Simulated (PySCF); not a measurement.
## Correlation energy of Al⁺ (aluminium, charge +1)

[Ne] 3s1 4s1, high-spin 3S determinant (an excited configuration). All numbers are calculated (PySCF 2.14, scalar relativity by spin-free X2C-1e, in aug-cc-pVDZ-DK). Frozen: [Ne]; 2 electrons correlated.

With two correlated electrons CCSD is exact within the correlated space (frozen core and kept virtual orbitals).

| level | correlation energy (mhartree) |
| --- | --- |
| CCSD | -6.19 |

Diagnostics: T1 = 0.0092, D1 = 0.0185, largest double amplitude 0.056.

Task: Is a single reference adequate?

Result: Yes: T1 lies below 0.03 and no double amplitude reaches 0.07.
